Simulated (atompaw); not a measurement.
# Building the PAW (atompaw) potential for cobalt (LDA (PW92), scalar-relativistic).

* Element: cobalt
* Generator: atompaw 4.2.0.5
* Type: PAW
* Functional: LDA (PW92)
* Relativity: scalar-relativistic
* Frozen core: [Ne] 3s2
* Valence charge: 15
* Reference configuration: 3p6 3d7 4s2 4p0
* Partial waves: 4s (bound): rc 2.50 bohr; 4s channel at 0.45 Ry: rc 2.50 bohr; 3p (bound): rc 0.95 bohr; 4p (bound, empty): rc 2.50 bohr; 3d (bound): rc 1.40 bohr; 3d channel at 0.05 Ry: rc 1.40 bohr
* Local potential: troulliermartins scheme with l = 3 at 0 Ry, radius 2.10 bohr
* Core correction: smooth core density matched at 2.25 bohr
* Augmentation charge: sinc compensation charge, radius 1.90 bohr; PAW radius 2.50 bohr; waves and projectors: custom polynom2 7 10 vanderbiltortho

All-electron outer shells of the reference configuration (LDA (PW92), scalar-relativistic, ld1.x):

| shell | level (eV) | outermost node (bohr) | outermost maximum (bohr) |
| --- | --- | --- | --- |
| 2p | -769.44 | – | 0.17 |
| 3s | -101.87 | 0.31 | 0.67 |
| 3p | -65.52 | 0.28 | 0.68 |
| 3d | -8.46 | – | 0.66 |
| 4s | -5.67 | 0.96 | 2.29 |
| 4p | -1.39 | 1.05 | 3.21 |

What the tests gave:

```
Lowest eigenvalue of the overlap operator                : 0.61 (p channel)
Overlap eigenvalues printed by atompaw (projector basis) : 0.255, 1.02, 2.18, 209, 3.33e+04, 6.39e+05
Share of each valence orbital outside the PAW sphere     : 4s 57 %, 3p 0 %, 4p 84 %, 3d 4 %
```

A Bessel basis up to 400 Ry misses an occupied level by 0.10 Ry, so cutoffs and ghosts were not judged.

Generation and tests took about 5.3 s on one core of a shared server CPU.
